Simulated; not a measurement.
AuCl$_{4}$, charge -1, singlet, at a GFN2-xTB geometry (such geometries of metal compounds can be far from the true shape) (core potentials on Au) (a gas-phase anion, which may not be bound at this level); HF/def2-SVP.

A correct input:

Input for the program:
Input:
```yaml
crystal:
  periodic: [false, false, false]
  atoms:
    - {symbol: Au, position_ang: [-0.00000000, 0.00000000, -0.00000000]}
    - {symbol: Cl, position_ang: [2.10237282, -0.85465654, 0.00310144]}
    - {symbol: Cl, position_ang: [0.85465979, 2.10237254, -0.00228057]}
    - {symbol: Cl, position_ang: [-2.10237282, 0.85465654, -0.00310144]}
    - {symbol: Cl, position_ang: [-0.85465979, -2.10237254, 0.00228057]}
basis:
  gaussian:
    orbitals: def2-SVP
hamiltonian:
  xc: hf
total_charge: -1
```

It converges to -1972.32921 Eh.

Edit:
```diff
-    - {symbol: Cl, position_ang: [0.85465979, 2.10237254, -0.00228057]}
+    - {symbol: Cl, position_ang: [0.25639794, 0.63071176, -0.00068417]}
```

Problem. What does the program do after this edit?

Solution. Two atoms were placed far too close. The run ends without an error, but with the wrong result: -1943.18780 Eh against -1972.32921 Eh for the correct input (29.14 Eh).

Edit:
```diff
   atoms:
-    - {symbol: Au, position_ang: [-0.00000000, 0.00000000, -0.00000000]}
+    - {symbol: Au, position: [-0.00000000, 0.00000000, -0.00000000]}
```

Problem. Predict the outcome of the edited job.

Solution. position was typed without its unit. The program stops before any SCF cycle: `Error: invalid value for 'crystal.atoms': an atom of a molecule in open space has symbol and position_ang alone`.

Edit:
Input:
```diff
   gaussian:
-    orbitals: def2-SVP
+    orbital: def2-SVP
 hamiltonian:
```

Problem. Predict the outcome of the edited job.

Solution. A key is misspelt. The program stops before any SCF cycle: `Error: YAML parse error: error: line 11 column 5: unknown field 'orbital', expected one of orbitals, fitting, final_grid, nuclear_model, ghost_atoms, point_charges, symmetry_tolerance_ang, pivot_positions_ang, initial_orbitals, maximum_overlap, occupation`.

Edit:
```diff
 total_charge: -1
+magnetization: {spin_polarized: true, initial_magnetization: 2}
```

Problem. What does the program do after this edit?

Solution. 2 unpaired electrons were typed, another state of the same parity. The run ends without an error, but with the wrong result: -1972.23425 Eh against -1972.32921 Eh for the correct input (59.59 kcal/mol). Signs: <S^2> 2.02 in place of 0.00.
